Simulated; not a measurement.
Results of a calculation; reference values are marked as such.
Q: Og I, 118 electrons, occupied as [Rn] 5f14 6d10 7s2 7p6 (a chosen configuration; the ground configuration is not known). Code: a radial shooting solver on a logarithmic mesh with Libxc functionals. Model: scalar-relativistic Kohn-Sham, Wu-Cohen GGA, spin-polarised, spherical densities, finite nucleus; Fermi nuclear charge, rms radius 6.14 fm (estimated from 0.836 A^(1/3) + 0.57 fm). Some entries of the table are withheld. Estimate them.

| orbital | occ. | eigenvalue (eV) | <1/r> (bohr^-1) |
|---|---|---|---|
| 1s | 2 | -222673.8 | 217.2 |
| 2s | 2 | -46621.66 | 51.19 |
| 2p | 6 | -33539.20 | 33.78 |
| 3s | 2 | -12671.49 | 17.90 |
| 3p | 6 | -9208.380 | 13.26 |
| 3d | 10 | -7340.937 | 11.78 |
| 4s | 2 | -3732.521 | 7.769 |
| 4p | 6 | -2614.996 | 6.067 |
| 4d | 10 | (1) | 5.389 |
| 4f | 14 | -1279.454 | 5.007 |
| 5s | 2 | -1032.899 | 3.701 |
| 5p | 6 | (2) | 2.939 |
| 5d | 10 | -391.7029 | (3) |
| 6s | 2 | -221.7796 | (4) |
| 5f | 14 | -154.8588 | (5) |
| 6p | 6 | -111.9827 | 1.332 |
| 6d | 10 | -36.0768 | (6) |
| 7s | 2 | -27.7954 | 0.7265 |
| 7p | 6 | -7.1500 | 0.4697 |

A: 
(1) 4d eigenvalue (eV): -1906.654
(2) 5p eigenvalue (eV): -655.4099
(3) 5d <1/r> (bohr^-1): 2.520
(4) 6s <1/r> (bohr^-1): 1.741
(5) 5f <1/r> (bohr^-1): 2.113
(6) 6d <1/r> (bohr^-1): 0.9999

The run behind this took 0.39 s (wall time) on one thread of Arm Neoverse V2. The host was shared with other jobs.
